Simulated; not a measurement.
# One elementary step

Start structure (CH4BClO, singlet), relaxed at PBE0-D4/def2-TZVP:

```xyz
8
angstrom
B 0.3119 -1.2218 -0.1911
Cl 1.2868 -2.6110 0.2579
O 0.4842 -0.0843 0.4838
C -0.2621 1.0809 0.1840
H -0.9598 0.9080 -0.6393
H -0.4757 -1.3304 -1.0839
H -0.8161 1.3794 1.0752
H 0.4308 1.8791 -0.0865
```

The step: CH₄BClO ([CH3][O][BH][Cl]) → CH₃BO ([BH]1[CH2][O]1) + HCl; bonds formed: B1–C4, Cl2–H5; bonds broken: B1–Cl2, C4–H5. Program: an electronic-structure code. Basis: def2-TZVPP and def2-QZVPP. Cores are frozen in the correlated methods. Extrapolation: Hartree–Fock as exp(−7.88 √X), correlation as X^−2.97. Energies below are by CCSD(T) at an estimated basis limit (MP2 extrapolated from triple and quadruple zeta, plus CCSD(T) − MP2 in triple zeta).

Question: What are the electronic barrier and the energy of the step, from the start structure to the end structure? (An estimate is asked for; the value comes from the calculation.)

Answer: Computed: Barrier 76.91 kcal/mol; step energy 58.59 kcal/mol (uphill); reverse barrier, their difference, 18.31 kcal/mol. Barrier and step energy count from the start structure, the reverse barrier from the end structure.

The saddle point: One imaginary mode of 822i cm⁻¹.
```
  pair  start (Å)  saddle (Å)  end (Å)
 B1–C4       2.40        1.59     1.52
Cl2–H5       4.27        1.47     1.29
B1–Cl2       1.76        2.25     3.70
 C4–H5       1.09        1.63     2.26
```

Zero-point energy (harmonic, PBE0-D4): ZPE is 35.73 kcal/mol at the start and 31.60 kcal/mol at the saddle, so the barrier goes from 76.91 to 72.77 kcal/mol.

First-order rate constant out of the start structure at 498 K by transition-state theory, with harmonic vibrational free energies alone and no tunnelling: ΔA‡ = 74.14 kcal/mol, so k = (kB T/h) exp(−ΔA‡/kB T) ≈ 10^-20 s⁻¹ (an order of magnitude at best: rotation, the number of equivalent paths and anharmonicity are left out).

The T1 diagnostic stays at or below 0.015.

Labels in which every atom is bracketed show which atoms are joined, not bond orders.

For scale, one of the runs: CCSD(T)/def2-TZVPP, 191 basis functions, launched by `dft run in.yaml --threads 2 --pin off --events-out ev --progress --plain --max-ram 4352MiB`. Hardware: 2 CPU threads of an Arm Neoverse V1, shared host. Wall time 68 s; peak host memory 2.1 GiB.
